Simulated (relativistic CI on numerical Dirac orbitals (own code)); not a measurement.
**Fr58+: q coefficients and field-shift factors**

These numbers are calculated, not measured: Dirac-Coulomb-Breit CI, orbitals from a KLI potential per configuration, derivatives by finite differences, unscaled Slater integrals, QED left out (own radial code, finite nucleus).

Configuration list (outside the closed core [Ar] 3d10): 4s, 4p, 4d, 4f, 5s, 5p, 5d, 5f. Levels of other configurations are missing.

With x = (α/α₀)² − 1 an excitation energy changes as ω = ω₀ + qx; K = 2q/ω₀ is the relative enhancement. Terms are leading LS components, so labels can repeat. The field-shift factor is F = δν/δ⟨r²⟩ for the transition from the lowest level.

Lowest level 4s ²S1/2.

```tsv
Level	ω₀ (cm⁻¹)	q (cm⁻¹)	K	F (GHz/fm²)
4p ²P°1/2	1084767	264600	0.488	-7980
4p ²P°3/2	3012282	2.82e+06	1.87	-8830
4d ²D3/2	4585688	2.922e+06	1.27	-8800
4d ²D5/2	4987222	3.341e+06	1.34	-8780
4f ²F°5/2	6643133	3.326e+06	1	-8690
4f ²F°7/2	6758551	3.437e+06	1.02	-8680
5s ²S1/2	12535481	1.773e+06	0.283	-4570
5p ²P°1/2	13066371	1.887e+06	0.289	-8290
5p ²P°3/2	13981881	3.086e+06	0.441	-8700
5d ²D3/2	14739490	3.133e+06	0.425	-8680
5d ²D5/2	14935980	3.338e+06	0.447	-8670
5f ²F°5/2	15676317	3.329e+06	0.425	-8630
5f ²F°7/2	15741431	3.393e+06	0.431	-8630
```

At this charge energies of transitions that change n are usually good to better than 1 %, and those within a shell (Δn = 0) to a few per cent.
